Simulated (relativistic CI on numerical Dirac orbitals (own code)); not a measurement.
## Radial parameters of Am38+

Method of calculation: Dirac-Coulomb-Breit CI, KLI orbitals optimised for each configuration, a model potential for QED, unscaled Slater integrals (own radial code, finite nucleus).

Slater integrals F^k, G^k are unscaled and averaged over j, outside the closed core [Ar] 3d10; ζ comes from projecting the Hamiltonian with its Breit term on Σ l·s of the shell.

- 4s²4p⁶4d¹⁰4f¹¹: F^2(4f,4f) = 339030, F^4(4f,4f) = 221010, F^6(4f,4f) = 161620, ζ(4f) = 33948 cm⁻¹; <r>(4f) = 0.3094, <r^2>(4f) = 0.1097 (bohr units).
- 4s²4p⁶4d⁹4f¹²: ζ(4d) = 176050, F^2(4f,4f) = 338550, F^4(4f,4f) = 220680, F^6(4f,4f) = 161380, F^2(4d,4f) = 307580, F^4(4d,4f) = 199830, G^1(4d,4f) = 322810, G^3(4d,4f) = 219800, G^5(4d,4f) = 160620, ζ(4f) = 33725 cm⁻¹; <r>(4d) = 0.3257, <r^2>(4d) = 0.1216, <r>(4f) = 0.3098, <r^2>(4f) = 0.11 (bohr units).
- 4s²4p⁶4d¹⁰4f¹⁰5s: F^2(4f,4f) = 341520, F^4(4f,4f) = 222740, F^6(4f,4f) = 162930, ζ(4f) = 34506, G^3(4f,5s) = 47408 cm⁻¹; <r>(4f) = 0.3075, <r^2>(4f) = 0.1083, <r>(5s) = 0.5509, <r^2>(5s) = 0.3387 (bohr units).

Averages of the first 10 configurations, taken without configuration mixing, which lowers the lowest level and can move excited configurations by several eV; other configurations of the list can lie among them:

```csv
Configuration,Parity,States,Average energy above the lowest level (eV)
4s²4p⁶4d¹⁰4f¹¹,odd,364,28.4
4s²4p⁶4d⁹4f¹²,even,910,420.0
4s²4p⁶4d¹⁰4f¹⁰5s,even,2002,289.4
4s²4p⁶4d⁸4f¹³,odd,630,814.8
4s²4p⁶4d¹⁰4f⁹5s²,odd,2002,564.6
4s²4p⁶4d¹⁰4f¹⁰5p,odd,6006,434.3
4s²4p⁵4d¹⁰4f¹²,odd,546,831.4
4s²4p⁶4d¹⁰4f¹⁰5d,even,10010,599.4
4s4p⁶4d¹⁰4f¹²,even,182,1204.1
4s²4p⁴4d¹⁰4f¹³,odd,210,1635.2
```

The calculation behind this took 2.1 s (wall time) on one thread (processor not recorded).
